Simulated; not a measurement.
Basis sets compared for Ti(NEt2)(OMe)3 (C₇H₁₉NO₃Ti). Charge 0, multiplicity 1. Geometry r2SCAN-D4/def2-SVP. The program on 4 threads of Arm Neoverse V1 on a shared host; times are rough, and most runs start from earlier orbitals.

```xyz
31

Ti    0.711    0.209   -0.339
N    -1.045   -0.277    0.189
C    -1.985   -0.485   -0.907
C    -2.206   -1.955   -1.259
C    -1.608   -0.493    1.508
C    -0.635   -0.188    2.636
H    -1.610    0.039   -1.804
H    -2.953   -0.003   -0.653
H    -1.254   -2.407   -1.578
H    -2.589   -2.528   -0.399
H    -2.933   -2.058   -2.081
H    -2.512    0.145    1.621
H    -1.969   -1.538    1.616
H     0.230   -0.867    2.606
H    -0.257    0.846    2.560
H    -1.133   -0.298    3.612
O     0.785    2.012   -0.369
C     0.002    3.154   -0.230
H     0.437    3.836    0.525
H    -1.029    2.906    0.089
H    -0.059    3.710   -1.184
O     0.972   -0.471   -1.988
C     1.863   -0.937   -2.948
H     2.222   -0.113   -3.594
H     1.370   -1.682   -3.599
H     2.746   -1.421   -2.489
O     1.966   -0.316    0.834
C     2.917    0.191    1.717
H     3.020    1.288    1.610
H     3.905   -0.270    1.534
H     2.632   -0.027    2.764
```

The 6-31G sets use Cartesian d functions.

Binding counts from free atoms (Ti triplet, N quartet, C triplet, H doublet, O triplet) in the same basis, without a counterpoise term.

| level | functions | energy (Eh) | HOMO (eV) | LUMO (eV) | binding per atom (eV) | wall time |
| --- | --- | --- | --- | --- | --- | --- |
| HF/STO-3G | 92 | -1388.3218 | -6.72 | 9.49 | 3.84 | 1.1 s |
| HF/6-31G | 166 | -1403.4347 | -9.07 | 3.00 | 2.78 | 3.9 s |
| PBE-D4/def2-SVP | 280 | -1406.8471 | -4.74 | -1.46 | 4.31 | 8.5 s |
| PBE0-D4/def2-SVP | 280 | -1406.8974 | -6.05 | -0.60 | 4.20 | 16 s |

Estimate the rows for PBE-D4/def2-TZVP, PBE0-D4/def2-TZVP (with forces).


```csv
level,functions,energy (Eh),HOMO (eV),LUMO (eV),binding per atom (eV),wall time
PBE-D4/def2-TZVP,500,-1407.5835,-4.90,-1.61,–,17 s
PBE0-D4/def2-TZVP (with forces),500,-1407.6242,-6.16,-0.66,4.15,57 s
```
